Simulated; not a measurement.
Someone meant to run PBE0/STO-3G on C₄H₉ (SMILES C[CH]CC), doublet, geometry from GFN2-xTB.

The program was given this input:
Input:
```yaml
crystal:
  periodic: [false, false, false]
  atoms:
    - {symbol: C, position_ang: [0.80227852, 1.76477179, -0.15694418]}
    - {symbol: C, position_ang: [0.52141927, 0.40038107, 0.33521225]}
    - {symbol: C, position_ang: [-0.74490807, -0.31053583, 0.05376212]}
    - {symbol: C, position_ang: [-0.53438974, -1.81153526, -0.16655504]}
    - {symbol: H, position_ang: [1.85278878, 1.87333439, -0.43366452]}
    - {symbol: H, position_ang: [-1.48498727, -2.30741758, -0.34953270]}
    - {symbol: H, position_ang: [0.60506598, 2.52119607, 0.61469385]}
    - {symbol: H, position_ang: [0.18232470, 2.00638185, -1.01869520]}
    - {symbol: H, position_ang: [-0.07242301, -2.26159652, 0.70904246]}
    - {symbol: H, position_ang: [0.11552400, -1.97990561, -1.02198077]}
    - {symbol: H, position_ang: [1.21029694, -0.04478302, 1.03354459]}
    - {symbol: H, position_ang: [-1.22945641, 0.12710158, -0.82320378]}
    - {symbol: H, position_ang: [-1.44553349, -0.19280169, 0.89694506]}
basis:
  gaussian:
    orbitals: STO-3G
hamiltonian:
  xc: pbe0
magnetization: {spin_polarized: true, initial_magnetization: 1}
accuracy: tight
```

The log (banner, timings and long lists left out):

```
Error: YAML parse error: error: line 23 column 1: unknown variant `tight`, expected one of low, medium, high
  --> <input>:23:1
   |
21 |   xc: pbe0
22 | magnetization: {spin_polarized: true, initial_magnetization: 1}
23 | accuracy: tight
   | ^ unknown variant `tight`, expected one of low, medium, high
```

### Question
Diagnose this run.

### Answer
accuracy has a value that isn't offered. The program stops before any SCF cycle: `Error: YAML parse error: error: line 23 column 1: unknown variant 'tight', expected one of low, medium, high`. Mend: low, medium or high.
```diff
 magnetization: {spin_polarized: true, initial_magnetization: 1}
-accuracy: tight
```
The mended run converges to -155.72000 Eh.
